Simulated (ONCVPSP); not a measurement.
**Np (Z = 93): ONCV pseudisation with PBEsol, fully relativistic reference atom.**

ONCVPSP 4.0.1 input, shortened (lines: element, Z, core and valence counts, functional; n l f; lmax; l rc ep ncon nbas qcut; lloc lpopt rc5 dvloc0; l nproj debl; icmod fcfact rcfact), PBEsol, fully relativistic:

```
  Np 93.00   15    3  -116133      upf
    1    0    2.00
    2    0    2.00
    2    1    6.00
    3    0    2.00
    3    1    6.00
    3    2   10.00
    4    0    2.00
    4    1    6.00
    4    2   10.00
    4    3   14.00
    5    0    2.00
    5    1    6.00
    5    2   10.00
    6    0    2.00
    6    1    6.00
    5    3    4.00
    6    2    1.00
    7    0    2.00
    3
    0    3.40    0.00    4    8    2.50
    1    3.65    0.03    4    7    2.10
    2    3.65    0.00    4    9    4.50
    3    1.40    0.00    4    9   14.40
    4    5    1.30    1.00
    0    2    1.40
    1    2    1.60
    2    2    3.30
    3    2    4.00
    3    3.00    1.10
```

Open shells are filled in proportion to 2j + 1.

All-electron outer shells of the reference configuration (PBEsol, scalar-relativistic, ld1.x):

```csv
shell,level (eV),outermost node (bohr),outermost maximum (bohr)
6p,-24.01,0.87,1.58
7s,-4.34,1.71,3.42
5f,-4.29,0.43,1.02
6d,-2.29,1.05,2.35
```

(1) Does this generation succeed?

Results:

(1) No. ONCVPSP 4.0.1 stopped with "ERROR pspot: first pseudo wave function has node, program will stop": the optimised pseudo-wave of the first projector has a node, so the radial equation cannot be inverted for a potential. It happened in the s channel.

Time and hardware: the ONCVPSP run behind this lasted 0.87 s of wall time on one thread (processor not recorded).
